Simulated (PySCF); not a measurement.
## Heteronuclear NMR

Geometry:
```
atom   x (Å)   y (Å)   z (Å)
 Si1   3.237   0.743  -0.232
 Si2   1.300  -0.340  -0.806
  O3   0.307   0.170   0.388
  C4  -1.003  -0.075   0.577
  C5  -1.816  -1.322   0.460
  C6  -2.219  -0.081  -0.285
  C7  -2.124   0.860   0.884
  H8   4.183   0.610  -1.345
  H9   3.909   0.187   0.947
 H10   3.094   2.181   0.020
 H11   0.704  -0.004  -2.111
 H12   1.345  -1.812  -0.809
 H13  -2.413  -1.650   1.305
 H14  -1.389  -2.134  -0.116
 H15  -2.418   0.091  -1.319
 H16  -2.740   0.679   1.760
 H17  -1.966   1.910   0.671
```

Method: geometry: GFN2-xTB, PBE0/pcSseg-1 with gauge-including orbitals, in PySCF 2.14.0 with density-fitted response routines (one averaged value for each set of equivalent atoms, no relativistic terms, in vacuum, one conformer).

Q: Where does ²⁹Si resonate?

A: 
| atoms | environment | σ (ppm) | δ (ppm) |
| --- | --- | --- | --- |
| Si2 | silicon bonded to O, Si, 2 H | 377.2 | -30.0 |
| Si1 | silicon bonded to Si, 3 H | 468.6 | -105.2 |

Shieldings were converted by a linear fit to measured shifts: ²⁹Si (scatter 8.9 ppm rms, 25.8 ppm with the 6 outliers that the fit left out vs TMS, solution or neat liquid). A few per cent of atoms miss by over 2 rms, more outside the fitted compound classes.

On a 600 MHz spectrometer ²⁹Si resonates near 119.2 MHz, so 1 ppm is 119.2 Hz.

Q: Where does ¹⁷O resonate?

A: 
| atoms | environment | σ (ppm) | δ (ppm) |
| --- | --- | --- | --- |
| O3 | oxygen bonded to C, Si | 342.2 | -45.0 |

Shieldings were converted by a linear fit to measured shifts: ¹⁷O (scatter 10.7 ppm rms, 12.2 ppm with the 3 outliers that the fit left out vs liquid water, solution or neat liquid). Occasional misses reach two or three times the rms, and more in compound classes unlike the fitted ones.

On a 500 MHz spectrometer ¹⁷O resonates near 67.8 MHz, so 1 ppm is 67.8 Hz.

Run time: the PBE0/pcSseg-1 NMR shielding run behind this (17 atoms in its input) needed 33 s of wall time on one thread of Arm Neoverse V2, with a peak memory of 0.83 GiB. The host was shared, so the time is rough.
